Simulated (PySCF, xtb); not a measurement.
In(H)3(PH3) (H₆InP), SMILES P.[InH3] (of its parts, which are bonded in the computed structure), neutral, multiplicity 1.

Harmonic wavenumbers (cm⁻¹) from GFN2-xTB (xtb 6.7.1) at its own minimum, in rising order: 67, 112, 133, 164, 319, 339, 537, 644, 648, 1055, 1086, 1105, 1523, 1645, 1677, 2330, 2377, 2385.

Problem. What does PySCF with B3LYP-D3(BJ)/def2-TZVP give at its own minimum? (An estimate is asked for; the answer gives what the named calculation found.)

Solution. 87, 143, 180, 180, 403, 403, 597, 597, 597, 1000, 1130, 1130, 1759, 1759, 1774, 2439, 2455, 2455. Paired by order, the mean absolute difference is 69 cm⁻¹ and the zero-point energies are 25.9 and 27.3 kcal/mol.
